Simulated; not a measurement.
Species: In4+. Configuration: [Ar] 3d10 4s2 4p5 4d10 (not the ground configuration).

Method: Dirac Kohn-Sham, SOGGA, spin-unpolarised, spherical densities, finite nucleus; open shells fill j = l - 1/2 first; Fermi nuclear charge, rms radius 4.6156 fm; computed with a radial shooting solver on a logarithmic mesh with Libxc functionals.

Energy parts (hartree):
| part | energy |
|---|---|
| total | -5873.86928 |
| kinetic | 6171.74648 |
| electron-nucleus | -14175.35862 |
| Hartree | 2285.01576 |
| exchange-correlation | -155.27290 |

Orbitals (lengths in bohr, moments of r in powers of bohr; <r^-3> diverges for s and p1/2):
\begin{tabular}{lrrr}
orbital & occ. & eigenvalue (hartree) & <r^-3> \\ \hline
1s1/2 & 2 & -1020.656 & - \\
2s1/2 & 2 & -154.3933 & - \\
2p1/2 & 2 & -144.1426 & - \\
2p3/2 & 4 & -136.3973 & 4018 \\
3s1/2 & 2 & -30.81566 & - \\
3p1/2 & 2 & -26.67481 & - \\
3p3/2 & 4 & -25.27527 & 739.4 \\
3d3/2 & 4 & -17.93981 & 115.4 \\
3d5/2 & 6 & -17.65294 & 108.0 \\
4s1/2 & 2 & -6.20563 & - \\
4p1/2 & 2 & -4.84105 & - \\
4p3/2 & 3 & -4.58962 & 132.9 \\
4d3/2 & 4 & -2.44488 & 14.63 \\
4d5/2 & 6 & -2.40933 & 13.58 \\
\end{tabular}

The highest occupied level is 4d5/2 at -65.561 eV. The density falls to 0.001 e/bohr^3 at r = 2.82 bohr. The electron density at the nucleus is 1.745e+05 e/bohr^3.

Time and hardware: the run behind this took 0.15 s of wall time on one thread (processor not recorded).
